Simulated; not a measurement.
The numbers below are computed, except where a source is named.
Zn I, 30 electrons, occupied as [Ar] 3d10 4s2.

Level of theory: scalar-relativistic Kohn-Sham, LB94 model potential, spin-polarised, spherical densities, finite nucleus; Fermi nuclear charge, rms radius 3.9283 fm (a radial shooting solver on a logarithmic mesh with Libxc functionals).

Energy parts (hartree):
kinetic: 1833.98108
electron-nucleus: -4342.95906
Hartree: 784.86403
(The LB94 potential has no energy functional, so no total or exchange-correlation energy is given.)

Orbitals (lengths in bohr, moments of r in powers of bohr; r(max) is where P^2 peaks):
1s: occ. 2; eigenvalue (hartree) -353.0630; r(max) 0.03290
2s: occ. 2; eigenvalue (hartree) -43.40074; r(max) 0.1892
2p: occ. 6; eigenvalue (hartree) -37.75917; r(max) 0.1518
3s: occ. 2; eigenvalue (hartree) -4.97027; r(max) 0.5889
3p: occ. 6; eigenvalue (hartree) -3.30228; r(max) 0.5929
3d: occ. 10; eigenvalue (hartree) -0.62608; r(max) 0.5633
4s: occ. 2; eigenvalue (hartree) -0.38912; r(max) 1.984
4p: occ. 0; eigenvalue (hartree) -0.17977; r(max) 2.775
5s: occ. 0; eigenvalue (hartree) -0.08966; r(max) 6.616
4d: occ. 0; eigenvalue (hartree) -0.04792; r(max) 7.799
4f: occ. 0; eigenvalue (hartree) -0.02462; r(max) 19.26

The highest occupied level is 4s at -10.589 eV. The electron density at the nucleus is 2.534e+04 e/bohr^3 (large components only). Summed over all electrons, <r^2> = 30.06 bohr^2, which gives a Langevin (diamagnetic) susceptibility term of -23.8 x 10^-6 cm^3/mol.

The run behind this took 3.8 s of wall time on one thread (processor not recorded).
